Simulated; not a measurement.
Program: an electronic-structure code.

input.yaml

```yaml
accuracy: low
crystal:
  lattice:
    - [8.004449, 0.0, 0.0]
    - [0.0, 8.004449, 0.0]
    - [0.0, 0.0, 20.51435]
  atoms:
    - { symbol: H, position: [0.4080121, 0.0, 0.0487464] }
    - { symbol: H, position: [0.0919879, 0.0, 0.0487464] }
    - { symbol: H, position: [0.9080121, 0.0, 0.0487464] }
    - { symbol: H, position: [0.5919879, 0.0, 0.0487464] }
    - { symbol: H, position: [0.4080121, 0.5, 0.0487464] }
    - { symbol: H, position: [0.0919879, 0.5, 0.0487464] }
    - { symbol: H, position: [0.9080121, 0.5, 0.0487464] }
    - { symbol: H, position: [0.5919879, 0.5, 0.0487464] }
    - { symbol: Ge, position: [0.25, 0.0, 0.0923427] }
    - { symbol: Ge, position: [0.75, 0.0, 0.0923427] }
    - { symbol: Ge, position: [0.25, 0.5, 0.0923427] }
    - { symbol: Ge, position: [0.75, 0.5, 0.0923427] }
    - { symbol: Ge, position: [0.25, 0.25, 0.1613188] }
    - { symbol: Ge, position: [0.75, 0.25, 0.1613188] }
    - { symbol: Ge, position: [0.25, 0.75, 0.1613188] }
    - { symbol: Ge, position: [0.75, 0.75, 0.1613188] }
    - { symbol: Ge, position: [0.0, 0.25, 0.2302949] }
    - { symbol: Ge, position: [0.5, 0.25, 0.2302949] }
    - { symbol: Ge, position: [0.0, 0.75, 0.2302949] }
    - { symbol: Ge, position: [0.5, 0.75, 0.2302949] }
    - { symbol: Ge, position: [0.0, 0.0, 0.299271] }
    - { symbol: Ge, position: [0.5, 0.0, 0.299271] }
    - { symbol: Ge, position: [0.0, 0.5, 0.299271] }
    - { symbol: Ge, position: [0.5, 0.5, 0.299271] }
    - { symbol: Ge, position: [0.25, 0.0969069, 0.3662973] }
    - { symbol: Ge, position: [0.75, 0.0969069, 0.3662973] }
    - { symbol: Ge, position: [0.25, 0.4030931, 0.3487486] }
    - { symbol: Ge, position: [0.75, 0.4030931, 0.3487486] }
    - { symbol: "N", position: [0.9313048, 0.2890324, 0.5197769] }
    - { symbol: H, position: [0.9429294, 0.2844557, 0.5699856] }
basis:
  ecutwfc: 420.0
kpoints:
  mp_grid: { grid: [1, 1, 1] }
hamiltonian:
  xc: lda
  pseudopotentials: { kind: paw, paw: { folder: soft_1 } }
scf:
  occupations: { method: fermi_dirac, width: 0.02 }
  lower_state_search: "off"
  max_iter: 50
md:
  timestep: 0.75
  n_steps: 25
  ensemble: nvt_langevin
  initial_velocities: zero
  seed: 540581
  initial_site_velocities:
    - { site: 28, velocity: [0.0, 0.0, -0.080162] }
    - { site: 29, velocity: [0.0, 0.0, -0.080162] }
  constraints: [{ sites: [0, 1, 2, 3, 4, 5, 6, 7, 8, 9, 10, 11] }]
  temperature_schedule: [{ n_steps: 500, end_temperature: 100.0 }]
```

Run as:

```bash
$ dft run input.yaml --threads 4 --pin off --max-ram 10240MiB --backend cpu --events-out ev --progress --plain --runs-dir out
```

Problem. Does this input run?

Solution. The input was rejected before any iteration.

```
Error: 2 input errors — fix all and re-run
  1. invalid value for `md.temperature`: is required — the nvt_* ensembles, npt_langevin and the maxwell_boltzmann velocity draw need a target temperature in K
  2. invalid value for `md.initial_site_velocities`: a typed velocity only applies to ensemble: nve — a thermostat acts on every atom and takes it away within about 1/md.friction (nvt_langevin, npt_langevin) or a few md.nose_hoover.tau (nvt_nose_hoover); run nve, or drop the list
```

Cost: the LDA dynamics run behind this (30 atoms in its input) lasted 0.03 s of wall time on 4 threads of Arm Neoverse V1. The host was shared, so the time is rough. The program was a development build.
